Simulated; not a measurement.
PBE against PBE0 for Ga(Me)2(NH2) (SMILES [CH3][Ga]([CH3])[NH2]), multiplicity 1. Each level is taken at its own relaxed geometries (where no basis is named, def2-TZVP; DFT functionals carry a dispersion term only where D3 is named).

The structure compared is the lowest at PBE0 among those that both levels reach and that pass the checks made (modes over 15 cm⁻¹, clear bonding, no singlet with degenerate open orbitals and, where defined, T1 under 0.022 for singlets or 0.03 for open shells and <S²> within 0.1 of the pure value). Its geometry at PBE0:

```xyz
12

Ga     0.0001    -0.1380     0.0003
C      1.7255     0.7545    -0.3163
H      1.9880     1.3958     0.5291
H      2.5323     0.0347    -0.4637
H      1.6712     1.3948    -1.2005
C     -1.7256     0.7544     0.3161
H     -1.9876     1.3962    -0.5290
H     -2.5325     0.0345     0.4627
H     -1.6718     1.3942     1.2008
N      0.0002    -1.9630     0.0005
H     -0.8178    -2.5291     0.1502
H      0.8180    -2.5291    -0.1501
```
Charge 0, spin multiplicity 1.

```
quantity                                 PBE   PBE0  PBE − PBE0
-------------------------------------  -----  -----  ----------
mean C–Ga bond (Å)                     1.981  1.968      +0.012
mean C–H bond (Å)                      1.099  1.092      +0.007
mean N–Ga bond (Å)                     1.840  1.825      +0.015
mean N–H bond (Å)                      1.015  1.006      +0.009
highest mode (cm⁻¹)                     3600   3716        -116
harmonic zero-point energy (kcal/mol)  58.95  60.71       -1.76
```

The ab initio and DFT runs are restricted. Only some starts were tried; other isomers or loose complexes may lie lower. Modes are matched by rank, not by symmetry. 

PBE0 is itself an approximate functional, so these are differences between two approximations. Differences are taken before rounding.
Bonds are judged by distance (1.2 times the sum of covalent radii, 1.32 for bridging hydrogen, 1.5 where pieces are held stiffly; atoms across a flat four-ring of two O, N, S or halogen bridges, and doubly bridged s-block atoms, are not joined).
